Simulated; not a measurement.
Kinetic energies: the exact non-interacting value of the Kohn-Sham orbitals and orbital-free approximations, as 100 (|E| - |E exact|)/|E exact|, negative where the magnitude is too small. Species: Po+ [Hg] 6p3; Ba [Xe] 6s2; As4+ [Ar] 3d10 4s1; Cu [Ar] 3d10 4s1; Rh4+ [Kr] 4d5. Method: non-relativistic Kohn-Sham, exchange-only PBE, spin-polarised, spherical densities, point nucleus; computed with a radial shooting solver on a logarithmic mesh with Libxc functionals. Every spin shell is full or empty, so the densities are truly spherical. Functionals are evaluated on that one density, not self-consistently.

| functional | Po+ | Ba | As4+ | Cu | Rh4+ |
|---|---|---|---|---|---|
| exact (hartree) | 20674.8 | 7882.72 | 2230.19 | 1638.96 | 4681.71 |
| Thomas-Fermi | -4.53 | -5.15 | -6.11 | -6.46 | -5.46 |
| von Weizsacker | -65.18 | -59.95 | -52.11 | -50.06 | -56.89 |
| TF + vW | +30.29 | +34.90 | +41.78 | +43.48 | +37.65 |
| TF + vW/9 | -0.66 | -0.70 | -0.79 | -0.91 | -0.67 |
| TF + vW/5 | +2.43 | +2.86 | +3.47 | +3.53 | +3.16 |
| LC94 | +0.03 | +0.03 | -0.03 | -0.15 | +0.08 |
| APBEK | +0.06 | +0.08 | +0.05 | -0.06 | +0.14 |
| revAPBEK | +0.19 | +0.25 | +0.28 | +0.19 | +0.33 |
| Perdew 92 | -0.66 | -0.69 | -0.78 | -0.90 | -0.66 |
| DePristo-Kress | -0.19 | -0.14 | -0.13 | -0.23 | -0.06 |
| Ernzerhof | -0.46 | -0.44 | -0.41 | -0.52 | -0.37 |

Cost: 5 timed runs behind this needed 0.17 to 0.33 s of wall time each (median 0.21 s), on one thread (processor not recorded).
